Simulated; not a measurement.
Species: Ba3+. Configuration: [Kr] 4d10 5s2 5p4.75 6s0.25 (fractional occupations, a model configuration). Calculated with a radial shooting solver on a logarithmic mesh with Libxc functionals: Dirac Kohn-Sham, exchange-only B88, spin-unpolarised, spherical densities, point nucleus; open shells fill j = l - 1/2 first.

Spin-orbit splittings of the eigenvalues, e(l+1/2) - e(l-1/2), with zeta = 2 splitting/(2l+1) and mean radii in bohr:

shell  occ.  splitting (eV)  zeta (eV)  <r> j=l-1/2  <r> j=l+1/2
2p        6           381.9      254.6      0.09192      0.09792
3p        6           73.81      49.21       0.2815       0.2935
3d       10           15.74      6.295       0.2644       0.2681
4p        6           15.43      10.29       0.6966       0.7238
4d       10           2.626      1.050       0.7934       0.8033
5p     4.75           2.324      1.549        1.784        1.854

The run behind this needed 0.18 s on one thread (processor not recorded).
